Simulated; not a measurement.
Results of a calculation; reference values are marked as such.
Correlation energies from several functionals, in hartree. Species: Rn [Rn]; Og [Rn] 5f14 6d10 7s2 7p6; Fe3+ [Ar] 3d5; Ra [Rn] 7s2; Cu+ [Ar] 3d10. Code: a radial shooting solver on a logarithmic mesh with Libxc functionals. Model: non-relativistic Kohn-Sham, r2SCAN, spin-polarised, spherical densities, point nucleus; meta-GGA in the generalised Kohn-Sham scheme. Every spin shell is full or empty, so the densities are truly spherical. Functionals are evaluated on that one density, not self-consistently.

| functional | Rn | Og | Fe3+ | Ra | Cu+ |
|---|---|---|---|---|---|
| PW92 | -8.9915 | -12.885 | -2.0240 | -9.1811 | -2.5158 |
| PZ | -9.0019 | -12.907 | -2.0119 | -9.1923 | -2.5112 |
| PBE | -5.3257 | -7.8600 | -1.0283 | -5.4283 | -1.3290 |
| P86 | -5.9846 | -8.7862 | -1.1636 | -6.1091 | -1.5046 |
| AM05 | -8.4812 | -12.235 | -1.8593 | -8.6609 | -2.3165 |
| OP (B88) | -4.5785 | -6.4969 | -1.0204 | -4.6591 | -1.3077 |
| TPSS | -5.3234 | -7.8543 | -1.0324 | -5.4267 | -1.3322 |
| revTPSS | -5.3689 | -7.9088 | -1.0491 | -5.4745 | -1.3531 |
| SCAN | -5.3419 | -7.9012 | -1.0186 | -5.4623 | -1.3414 |
| Tao-Mo | -5.2061 | -7.7231 | -0.97106 | -5.3088 | -1.2666 |

Run times: 5 timed runs behind this took 0.13 to 0.32 s of wall time each (median 0.23 s), on one thread (processor not recorded).
